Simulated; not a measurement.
```yaml
crystal:
  periodic: [false, false, false]
  atoms:
    - {symbol: Be, position_ang: [0.324278, -0.079580, 0.864896]}
    - {symbol: C, position_ang: [-0.040154, -0.214630, 2.476902]}
    - {symbol: H, position_ang: [0.864283, -0.363878, 3.099747]}
    - {symbol: H, position_ang: [-0.739888, -0.739231, 3.222330]}
    - {symbol: H, position_ang: [-0.173945, 0.972330, 3.226246]}
    - {symbol: N, position_ang: [0.031248, 0.083155, -0.792386]}
    - {symbol: C, position_ang: [-0.111866, -0.927544, -1.523061]}
    - {symbol: C, position_ang: [0.513813, 1.168948, -1.418649]}
    - {symbol: H, position_ang: [-1.295833, -0.891258, -1.884144]}
    - {symbol: H, position_ang: [-0.571810, -2.020205, -0.899055]}
    - {symbol: H, position_ang: [0.346600, -1.615582, -1.805156]}
    - {symbol: H, position_ang: [0.965318, 2.038288, -0.787195]}
    - {symbol: H, position_ang: [1.101320, 1.009637, -2.091027]}
    - {symbol: H, position_ang: [-0.501618, 1.163721, -2.405256]}
basis:
  gaussian: {orbitals: def2-SVPD}
hamiltonian: {xc: {name: revPBE0}, dispersion: d3bj}
scf: {omitted_lower_state_checks: [starts]}
output: {forces: true}
```

```sh
$ dft run in.yaml --threads 2 --pin off --events-out ev --progress --plain --max-ram 4352MiB
```

Output, abridged:

```
Functional definition: revPBE0
1410 factors; their error is unknown
mean field evaluation 1: about -5122.3595 eV, gradient 7.2e1 eV
mean field evaluation 2: about -5096.1201 eV, gradient 1.2e2 eV
mean field evaluation 4: about -5135.1897 eV, gradient 7.7e0 eV
mean field evaluation 8: about -5135.3340 eV, gradient 1.6e-1 eV
mean field evaluation 16: about -5135.2982 eV, gradient 3.6e-4 eV
mean field -5135.29823517 eV, -188.7187293123 hartree, gradient 1.1e-5 eV, S^2 0.000000; 0 other end points of the search recorded, 0 dependent functions left out
reference -5135.29830113 eV, -188.7187317363 hartree; 19, 19 occupied and 145, 145 virtual orbitals, 1410 factors
Total energy: -5135.86146577 eV, -188.7394276552 hartree
Atom 0 at     0.324278    -0.079580     0.864896 Å, force    -1.772842     0.134781    -2.338764 eV/Å
Atom 1 at    -0.040154    -0.214630     2.476902 Å, force    -0.194020     3.026023     5.144906 eV/Å
Atom 2 at     0.864283    -0.363878     3.099747 Å, force     0.658148    -0.529605    -0.426404 eV/Å
Atom 3 at    -0.739888    -0.739231     3.222330 Å, force     0.226176     0.061855    -1.889730 eV/Å
Atom 4 at    -0.173945     0.972330     3.226246 Å, force     0.091022    -2.577146    -2.789814 eV/Å
Atom 5 at     0.031248     0.083155    -0.792386 Å, force     4.050501     3.763949    10.873102 eV/Å
Atom 6 at    -0.111866    -0.927544    -1.523061 Å, force   -15.784105     0.214505     2.444620 eV/Å
Atom 7 at     0.513813     1.168948    -1.418649 Å, force    -8.026950     5.023971     3.693118 eV/Å
Atom 8 at    -1.295833    -0.891258    -1.884144 Å, force     2.496377    -0.126866    -1.114381 eV/Å
Atom 9 at    -0.571810    -2.020205    -0.899055 Å, force     0.339476     2.371599     0.323685 eV/Å
Atom 10 at     0.346600    -1.615582    -1.805156 Å, force     9.751220    -9.963073    -6.903416 eV/Å
Atom 11 at     0.965318     2.038288    -0.787195 Å, force    -1.770143    -0.962046    -0.954176 eV/Å
Atom 12 at     1.101320     1.009637    -2.091027 Å, force     8.289414    -2.319221    -7.949772 eV/Å
Atom 13 at    -0.501618     1.163721    -2.405256 Å, force     1.645726     1.881275     1.887026 eV/Å
Dipole moment:     0.429208    -0.093543     0.251193 e Å
Checks for a lower state left out: starts
```

Hardware: 2 threads of Arm Neoverse N1 on a shared host. Wall time 7.5 s.
